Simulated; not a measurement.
`C[SiH](N)[GaH2]` and `CN[SiH](C)N` differ in one atom or group.

PBE0-D4/def2-TZVP geometries, multiplicity 1. Each molecule was computed in one conformer, which needn't be the lowest.

Scalar relativity is left out up to krypton.

```
                                          property  `C[SiH](N)[GaH2]`
    size of the dipole moment (PBE/def2-TZVPP) / D               1.44
             HOMO–LUMO gap (B3LYP/def2-TZVPP) / eV               4.61
size of the dipole moment (ωB97M-V/def2-TZVPP) / D               1.39
  size of the dipole moment (B3LYP/def2-TZVPP) / D               1.42
                LUMO energy (PBE0/def2-TZVPP) / eV              -1.87
              HOMO–LUMO gap (PBE0/def2-TZVPP) / eV               5.05
```

Task: What does the change do to each property? (Best estimate.)

Result: Computed: 
| property | `CN[SiH](C)N` | shift |
| --- | --- | --- |
| size of the dipole moment (PBE/def2-TZVPP) / D | 0.49 | -0.95 |
| HOMO–LUMO gap (B3LYP/def2-TZVPP) / eV | 6.94 | 2.33 |
| size of the dipole moment (ωB97M-V/def2-TZVPP) / D | 0.45 | -0.94 |
| size of the dipole moment (B3LYP/def2-TZVPP) / D | 0.44 | -0.98 |
| LUMO energy (PBE0/def2-TZVPP) / eV | 1.00 | 2.87 |
| HOMO–LUMO gap (PBE0/def2-TZVPP) / eV | 7.50 | 2.45 |

With PBE0 the HOMO rises by 0.41 eV and the LUMO rises by 2.87 eV, so the gap widens by about 2.46 eV. PBE moves the HOMO by 0.57 eV and ωB97M-V by 0.16 eV. Dipoles are sizes alone; their direction can turn.

B3LYP here is the variant with VWN-RPA as its local correlation; programs differ in this.

Positive LUMOs are unbound, so they and the gaps depend on the basis.

Wall times of runs on species here (12 to 15 atoms): PBE0-D4/def2-TZVPP single point (2 runs), 3.7 to 4.2 s each; B97M-V/def2-TZVPP single point, 11 s; wB97M-V/def2-TZVPP single point (2 runs), 13 to 16 s each; PBE0-D4/def2-TZVP relaxation (2 runs), 35 to 64 s each; PBE0-D4/def2-TZVP vibrational analysis, 2.8 min. They ran on 4 threads of Arm Neoverse V1 or Arm Neoverse V2. The hosts were shared, so the times are rough. The program was a development build.
